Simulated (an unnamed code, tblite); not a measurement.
Forces on TiCp2(OMe) (C11H13OTi) at its r2SCAN-D4/def2-SVP geometry. Total charge 0; doublet.

The xTB rows come from tblite. Single mean-field runs in def2-TZVP are fitted with def2-universal-jkfit.

GFN2-xTB (tblite), largest force 1.18 eV/Å:

```xyz
26
positions Å, forces eV/Å
Ti    0.023    0.081   -0.102   -0.669    0.006   -0.391
C    -0.634   -1.887    1.092    0.104    0.381   -0.267
C    -1.046   -0.773    1.862    0.183    0.187   -0.414
C     0.113   -0.051    2.257    0.107   -0.087   -0.660
C     1.244   -0.745    1.746   -0.323    0.128   -0.352
C     0.785   -1.866    1.001   -0.167    0.634   -0.163
H    -1.292   -2.606    0.604    0.187    0.000    0.312
H    -2.077   -0.485    2.070    0.248   -0.179    0.186
H     0.133    0.852    2.868   -0.003   -0.241    0.085
H     2.286   -0.456    1.885   -0.224   -0.232    0.212
H     1.408   -2.596    0.484   -0.084   -0.018    0.238
C     0.475    1.548   -1.898   -0.119   -0.316    0.388
C     1.400    0.475   -1.999   -0.361   -0.134    0.610
C     2.272    0.552   -0.877   -0.510    0.065    0.255
C     1.871    1.651   -0.081   -0.321   -0.445   -0.127
C     0.745    2.262   -0.701   -0.151   -0.675    0.219
H    -0.360    1.731   -2.573    0.332    0.145   -0.030
H     1.445   -0.263   -2.800    0.116    0.234    0.011
H     3.089   -0.137   -0.656   -0.024    0.292   -0.198
H     2.325    1.960    0.861    0.043    0.104   -0.344
H     0.205    3.137   -0.336    0.199   -0.007   -0.162
O    -1.617   -0.009   -0.902    1.006   -0.024    0.609
C    -2.910   -0.490   -0.938   -0.033   -0.026    0.013
H    -3.155   -1.129   -0.061    0.128    0.150   -0.151
H    -3.083   -1.098   -1.848    0.135    0.106    0.107
H    -3.643    0.340   -0.957    0.200   -0.050    0.013
```

BLYP-D4/def2-TZVP (unnamed code), largest force 0.85 eV/Å:

```
Ti 0.224 0.015 0.111
C -0.248 -0.339 -0.032
C -0.367 -0.004 0.199
C 0.006 0.278 0.325
C 0.423 0.027 0.193
C 0.237 -0.341 -0.108
H 0.135 0.150 0.101
H 0.211 -0.060 -0.043
H -0.006 -0.186 -0.126
H -0.228 -0.062 -0.031
H -0.129 0.149 0.107
C -0.227 0.170 -0.357
C 0.100 -0.210 -0.360
C 0.395 -0.150 0.025
C 0.279 0.183 0.267
C -0.127 0.401 0.089
H 0.183 -0.025 0.128
H -0.007 0.144 0.163
H -0.174 0.140 -0.046
H -0.100 -0.066 -0.195
H 0.109 -0.175 -0.070
O -0.060 0.190 -0.314
C -0.797 -0.296 -0.025
H 0.036 0.068 -0.086
H 0.047 0.049 0.071
H 0.085 -0.047 0.014
```

r2SCAN-D4/def2-TZVP (unnamed code), largest force 0.55 eV/Å:

```
Ti 0.232 0.001 0.133
C -0.045 -0.034 0.019
C -0.042 -0.028 0.024
C 0.004 0.012 0.071
C 0.070 -0.020 0.071
C 0.032 -0.062 0.016
H 0.218 0.250 0.149
H 0.342 -0.087 -0.082
H -0.009 -0.300 -0.214
H -0.354 -0.086 -0.064
H -0.212 0.250 0.167
C -0.036 0.029 -0.064
C 0.025 -0.008 -0.061
C 0.056 0.014 0.001
C 0.055 0.022 0.007
C -0.002 0.066 -0.005
H 0.284 -0.059 0.226
H -0.019 0.240 0.275
H -0.283 0.220 -0.068
H -0.164 -0.112 -0.307
H 0.177 -0.299 -0.116
O -0.233 0.048 -0.207
C -0.517 -0.200 -0.009
H 0.101 0.168 -0.207
H 0.094 0.156 0.225
H 0.226 -0.180 0.019
```

Wall time of the runs with 26 atoms in the input: BLYP-D4/def2-TZVP single point in the unnamed code, 8.5 s on one NVIDIA H100 GPU, with 2 threads; r2SCAN-D4/def2-TZVP single point in the unnamed code, 12 s on one NVIDIA H100 GPU, with 2 threads. They ran on 2 threads of AMD EPYC 7R13, plus one NVIDIA H100 GPU. The hosts and some GPUs were shared, so the times are rough. The unnamed code was a development build.
